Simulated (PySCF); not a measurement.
**17O chemical shifts**

A single conformation, in vacuum, one averaged value for each set of equivalent atoms, relativity neglected. GIAO PBE0/pcSseg-1 shieldings; GFN2-xTB geometry; PySCF.

Shieldings were converted by a linear fit to measured shifts: 17O (scatter 10.7 ppm rms, 12.2 ppm with the 3 outliers that the fit left out vs liquid water, solution or neat liquid). Occasional misses reach two or three times the rms, and more in compound classes unlike the fitted ones.

Task: Give the 17O shifts of `O=C(O)[C@@H]1C[SiH2][C@H]1F`, `C#C[SiH2][Si@H]1C[C@@H](C(=O)O)C1`, `COC1=CO[Si@H](F)C1`, `C=C(C)[C@H](OCF)C(F)F`, `COCP(C)(C)=O`, `COC(F)(F)[Si@@H]1C[SiH2][SiH2]1`.

Result: 
```
                                                                  compound                                       environment  δ (ppm)
                  [O:1]=[C:2]([OH:3])[C@@H:4]1[CH2:5][SiH2:6][C@H:7]1[F:8]                               O1: carbonyl oxygen    339.5
                  [O:1]=[C:2]([OH:3])[C@@H:4]1[CH2:5][SiH2:6][C@H:7]1[F:8]                          O3: acid hydroxyl oxygen    153.7
[CH:1]#[C:2][SiH2:3][Si@H:4]1[CH2:5][C@@H:6]([C:7](=[O:8])[OH:9])[CH2:10]1                               O8: carbonyl oxygen    319.8
[CH:1]#[C:2][SiH2:3][Si@H:4]1[CH2:5][C@@H:6]([C:7](=[O:8])[OH:9])[CH2:10]1                          O9: acid hydroxyl oxygen    157.3
                     [CH3:1][O:2][C:3]1=[CH:4][O:5][Si@H:6]([F:7])[CH2:8]1  O5: oxygen bonded to C, Si, in a 5-membered ring     58.3
                     [CH3:1][O:2][C:3]1=[CH:4][O:5][Si@H:6]([F:7])[CH2:8]1                                  O2: ether oxygen     41.6
                                                     C=C(C)[C@H](OCF)C(F)F                                      ether oxygen     53.3
                          [CH3:1][O:2][CH2:3][P:4]([CH3:5])([CH3:6])=[O:7]                                    O7: P=O oxygen     70.4
                          [CH3:1][O:2][CH2:3][P:4]([CH3:5])([CH3:6])=[O:7]                                  O2: ether oxygen    -34.2
                                           COC(F)(F)[Si@@H]1C[SiH2][SiH2]1                                      ether oxygen     55.8
```

In solution the two oxygens of a carboxylic acid give one averaged line by proton exchange, and hydrogen bonding shields acid and N–H amide carbonyl oxygens by tens of ppm; neither is in these numbers.

Run times: 6 timed runs behind this (PBE0/pcSseg-1 NMR shielding; inputs of 15 to 20 atoms) took 22 to 96 s of wall time each (median 49 s), on one thread of various AMD EPYC, Arm Neoverse and Intel Xeon processors. The hosts were shared with other jobs, which can slow a run.
